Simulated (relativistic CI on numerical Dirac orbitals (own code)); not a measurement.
Computed by Dirac-Coulomb-Breit CI, separate exchange-only KLI orbitals for each configuration, model QED, unscaled Slater integrals (own radial code, finite nucleus).

Configuration list (outside the closed core [Ar] 3d10 4s2): 4p6.4d10.4f14, 4p6.4d10.4f13.5s, 4p6.4d10.4f12.5s2, 4p6.4d10.4f13.5p, 4p6.4d10.4f12.5s.5p, 4p6.4d10.4f12.5p2, 4p6.4d10.4f12.5s.5d, 4p6.4d10.4f13.5d, 4p6.4d10.4f12.5p.5d, 4p6.4d9.4f13.5s2, 4p6.4d9.4f14.5s, 4p6.4d10.4f13.5f, 4p6.4d10.4f13.6s, 4p6.4d9.4f13.5s.5p, 4p6.4d10.4f12.5d2, 4p6.4d10.4f13.6p, 4p6.4d9.4f14.5p, 4p6.4d9.4f13.5p2, 4p6.4d10.4f13.5g, 4p6.4d9.4f13.5s.5d, 4p6.4d10.4f13.6d, 4p6.4d10.4f13.6f, 4p6.4d9.4f13.5p.5d, 4p5.4d10.4f13.5s2, 4p6.4d10.4f13.7s, 4p6.4d8.4f14.5s2, 4p6.4d9.4f14.5d, 4p6.4d10.4f13.7p, 4p5.4d10.4f13.5s.5p, 4p6.4d8.4f14.5s.5p, 4p6.4d9.4f13.5d2, 4p5.4d10.4f14.5s, 4p5.4d10.4f13.5p2, 4p6.4d9.4f14.5f, 4p6.4d8.4f14.5p2, 4p6.4d9.4f14.6s. Levels of other configurations are missing.

At this charge transitions that keep the count of f electrons are usually good to a few per cent. Terms inside the open d or f shell come out 10 to 20 % too wide with unscaled integrals. Levels that differ in their count of f electrons can be misplaced by several ten thousand cm⁻¹, since the correlation energy of f electrons is missing or only estimated; rates across such gaps can be off by orders of magnitude.

Outline of the computed level scheme of At XXVI. Lowest level of each configuration: 4p6.4d10.4f14 1S_0 at 0.000 eV; 4p6.4d10.4f13.5s 3F°_4 at 74.041 eV; 4p6.4d10.4f13.5p 3D_3 at 128.634 eV; 4p6.4d10.4f12.5s2 3H_6 at 154.589 eV; 4p6.4d10.4f12.5s.5p 5G°_6 at 202.280 eV.

Some strong electric-dipole decays among the lowest 45 levels: 4p6.4d10.4f13.5p 3G_5 → 4p6.4d10.4f13.5s 3F°_4 (1.7e+11 s⁻¹); 4p6.4d10.4f13.5p 3G_4 → 4p6.4d10.4f13.5s 1F°_3 (1.6e+11 s⁻¹); 4p6.4d10.4f13.5p 3D_1 → 4p6.4d10.4f13.5s 3F°_2 (1.6e+11 s⁻¹); 4p6.4d10.4f13.5p 3D_2 → 4p6.4d10.4f13.5s 3F°_3 (1.5e+11 s⁻¹); 4p6.4d10.4f13.5p 3F_2 → 4p6.4d10.4f13.5s 3F°_2 (1.4e+11 s⁻¹); 4p6.4d10.4f13.5p 1F_3 → 4p6.4d10.4f13.5s 3F°_3 (1.3e+11 s⁻¹); 4p6.4d10.4f13.5p 3F_4 → 4p6.4d10.4f13.5s 3F°_4 (1.1e+11 s⁻¹); 4p6.4d10.4f13.5p 3F_3 → 4p6.4d10.4f13.5s 1F°_3 (1.0e+11 s⁻¹).

LS names give the leading component of a level, which can be under half, so a name can repeat, a term be missing and a line seem to break the LS rules.

Cost: the run behind this took 11 s of wall time on one thread (processor not recorded).
